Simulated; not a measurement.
Two members of one family (Series GaH2X), computed with an electronic-structure code in the gas phase. The two geometries come from different levels. Binding counts from free atoms in the multiplicity of their measured ground term, without zero-point energy. The structures are stationary points that may keep the symmetry of their start.

First: GaH2(CF3) (singlet, charge 0, r2SCAN-D4/def2-SVP geometry).

Cartesian coordinates in Å:
```
Ga -0.140 0.670 -0.945
H 0.472 0.146 -2.276
H -0.988 1.966 -0.786
C 0.135 -0.463 0.696
F 1.298 -1.152 0.702
F -0.864 -1.389 0.749
F 0.087 0.221 1.860
```

```csv
level,HOMO (eV),LUMO (eV),gap (eV),binding per atom (eV)
PBE-D4/def2-SVP,-7.02,-2.98,4.04,3.53
B3LYP-D4/6-31G,-8.43,-2.63,5.80,3.09
PBE0-D4/def2-SVP,-8.59,-2.22,6.37,3.38
PBE0-D4/def2-TZVP,-8.70,-2.27,6.43,3.31
LC-ωPBE/def2-TZVP,-11.44,-0.14,11.30,3.36
```

Second: GaH2(vinyl) (singlet, charge 0, B3LYP-D4/def2-TZVP geometry).

```xyz
8

Ga   -0.9394   -0.8125    0.8467
H    -2.0418   -1.9158    0.6659
H    -0.5617   -0.2572    2.2688
C     0.0282   -0.0637   -0.6845
C     0.9612    0.8775   -0.5169
H    -0.1773   -0.4004   -1.6983
H     1.2180    1.2611    0.4652
H     1.5127    1.3109   -1.3469
```

Estimate the same table for the second.


| level | HOMO (eV) | LUMO (eV) | gap (eV) | binding per atom (eV) |
| --- | --- | --- | --- | --- |
| PBE-D4/def2-SVP | -6.72 | -2.53 | 4.19 | 3.56 |
| B3LYP-D4/6-31G | -7.68 | -1.86 | 5.82 | 3.49 |
| PBE0-D4/def2-SVP | -8.00 | -1.70 | 6.30 | 3.53 |
| PBE0-D4/def2-TZVP | -8.02 | -1.74 | 6.27 | 3.51 |
| LC-ωPBE/def2-TZVP | -10.72 | 0.35 | 11.07 | 3.50 |

Time and hardware: 16 timed runs behind this (inputs of 7 to 8 atoms) took 0.55 to 33 s of wall time each (median 1.7 s), on 4 threads of Arm Neoverse V1 or Arm Neoverse V2. For example: PBE-D4/def2-SVP single point (2 runs, 7 to 8 atoms), 0.55 to 0.8 s each; r2SCAN-D4/def2-SVP relaxation (7 atoms), 33 s. The times give a sense of scale, and aren't a controlled comparison. The hosts were shared with other jobs. The program was a development build.
